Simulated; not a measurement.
Results of the Gaussian-basis code of the program.

A structure relaxed at PBE0-D4/def2-TZVP, charge 0, multiplicity 1:

```xyz
16

C     1.6185   -1.1123    2.0504
Al    1.3999    0.5489    1.0480
S     1.4026    0.0825   -1.2835
Al   -0.7184    1.1557   -1.2280
C    -2.0839   -0.0519   -1.9275
S    -0.8708    1.2476    1.1430
H     0.9001   -1.8799    1.7460
H     2.6210   -1.5276    1.9092
H     1.4835   -0.9446    3.1233
H     2.2471    1.8769    1.2044
H     0.9132   -1.1644   -1.1603
H    -0.4390    2.6463   -1.6817
H    -1.9487   -0.2187   -3.0005
H    -3.0861    0.3640   -1.7863
H    -2.0638   -1.0310   -1.4387
H    -1.3752    0.0084    1.2823
```

(1) Give its formula and SMILES.

(2) Point group (tolerance 0.08 Å, 0.16 Å for H)?

(3) Summarise the bond lengths by kind.

Answers

(1) C2H10Al2S2, `[CH3][Al@H-]1[SH+][Al@@H-]([CH3])[SH+]1`.

(2) C2v.

(3) 2 × Al–C 1.952 Å; 6 × C–H 1.094 Å; 4 × Al–S 2.378 Å; 2 × Al–H 1.583 Å; 2 × H–S 1.345 Å.

Wall times of runs on this molecule (16 atoms): PBE0-D4/def2-TZVP relaxation, 1.9 min; PBE0-D4/def2-TZVP vibrational analysis, 10 min. They ran on 4 threads of Arm Neoverse V2. The hosts were shared, so the times are rough. The program was a development build.
